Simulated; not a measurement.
```yaml
crystal:
  periodic: [false, false, false]
  atoms:
    - {symbol: Ga, position_ang: [-0.040554, 0.400656, 0.213288]}
    - {symbol: O, position_ang: [0.050992, 1.863677, 1.086124]}
    - {symbol: O, position_ang: [0.193257, -1.510668, -0.037883]}
    - {symbol: O, position_ang: [0.392274, -0.922212, -1.216856]}
basis:
  gaussian: {orbitals: 6-31G}
magnetization: {spin_polarized: true, initial_magnetization: 1}
hamiltonian: {xc: {name: CAM-B3LYP}, dispersion: d3bj}
relax: {f_tol: 0.001, max_steps: 3}
```

```sh
$ dft run in.yaml --threads 4 --pin off --events-out ev --progress --plain --max-ram 3916MiB
```

Output, abridged:

```
Functional definition: CAM-B3LYP
575 factors; integrals over basis functions are off by at most 1.3e-4 eV
194 factors; integrals over basis functions are off by at most 2.8e-6 eV
mean field evaluation 1: about -58494.0549 eV, gradient 4.8e1 eV
mean field evaluation 2: about -58367.5977 eV, gradient 1.4e2 eV
mean field evaluation 4: about -58504.0598 eV, gradient 8.1e0 eV
mean field evaluation 8: about -58504.3154 eV, gradient 2.9e-1 eV
mean field evaluation 16: about -58504.3448 eV, gradient 2.8e-3 eV
mean field evaluation 32: about -58504.3449 eV, gradient 4.4e-5 eV
mean field -58504.34485091 eV, -2149.9950176017 hartree, gradient 3.8e-6 eV, S^2 0.756284; 6 other end points of the search recorded, 0 dependent functions left out
reference -58504.34496705 eV, -2149.9950218697 hartree; 28, 27 occupied and 28, 29 virtual orbitals, 575 factors
relax step   1: F+E_penalty+E_count = -58504.38481222 eV  Δ(F+E_penalty+E_count) = +0.000e0 eV  max|allowed force component| = 3.494e0 eV/Å  Δτ_max = 0.0000 Å  (157 SCF iters, accepted)
575 factors; integrals over basis functions are off by at most 1.3e-4 eV
194 factors; integrals over basis functions are off by at most 2.8e-6 eV
mean field -58504.51462196 eV, -2150.0012565726 hartree, gradient 1.8e-5 eV, S^2 0.756486; 0 other end points of the search recorded, 0 dependent functions left out
reference -58504.51473836 eV, -2150.0012608504 hartree; 28, 27 occupied and 28, 29 virtual orbitals, 575 factors
relax step   2: F+E_penalty+E_count = -58504.55464882 eV  Δ(F+E_penalty+E_count) = -1.698e-1 eV  max|allowed force component| = 1.421e0 eV/Å  Δτ_max = 0.0286 Å  (56 SCF iters, accepted)
575 factors; integrals over basis functions are off by at most 1.3e-4 eV
194 factors; integrals over basis functions are off by at most 2.8e-6 eV
mean field evaluation 64: about -58504.5657 eV, gradient 2.5e-5 eV
mean field -58504.56567995 eV, -2150.0031329192 hartree, gradient 2.5e-5 eV, S^2 0.756629; 0 other end points of the search recorded, 0 dependent functions left out
reference -58504.56579647 eV, -2150.0031372014 hartree; 28, 27 occupied and 28, 29 virtual orbitals, 575 factors
relax step   3: F+E_penalty+E_count = -58504.60577702 eV  Δ(F+E_penalty+E_count) = -5.113e-2 eV  max|allowed force component| = 1.237e-1 eV/Å  Δτ_max = 0.0397 Å  (73 SCF iters, accepted)
Error: geometry relaxation did not converge after 3 steps: max|allowed force component| = 1.24e-1 eV/Å (threshold 1.0e-3). Raise `relax.max_steps` over both its present limit and 3, loosen `relax.f_tol`, or start from a geometry closer to equilibrium. Where this run's directory can be resumed (`checkpoint.write`), a resume goes on for up to `relax.max_steps` more
```

(1) Something in this input is off. What?

Results:

(1) The relaxation is allowed too few steps for its threshold. The SCF steps converged, but the relaxation ran out of steps.

Time and hardware: the calculation behind this (4 atoms in its input) lasted 6.5 s of wall time on 4 threads of Arm Neoverse V2. The host was shared, and the program was a development build.
